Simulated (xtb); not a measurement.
F4V (SMILES [F][V+]([F])([F])[F]), charge +1, singlet, at a GFN2-xTB geometry (such geometries of metal compounds can be far from the true shape) (the multiplicity is a formal guess).

The xtb input:
```
$ xtb mol.xyz --gfn 0 --chrg 1 --json

# file mol.xyz
5

V     -0.00000000    -0.00000000    -0.00000000
F      1.05787016     0.73619422    -0.92212232
F      0.75522470    -0.97142821     0.99867095
F     -0.99429019    -0.84029363    -0.90370040
F     -0.81880467     1.07552761     0.82715177
```

Task: Estimate the HOMO-LUMO gap that xtb with GFN0-xTB returns for this input.

Result: 4.66 eV

Task: What is the computed partial charges in atom order (GFN0-xTB)?

Result: V1 1.49, F2 -0.12, F3 -0.12, F4 -0.12, F5 -0.12

Task: What total energy does GFN0-xTB give?

Result: -31.438945 Ry
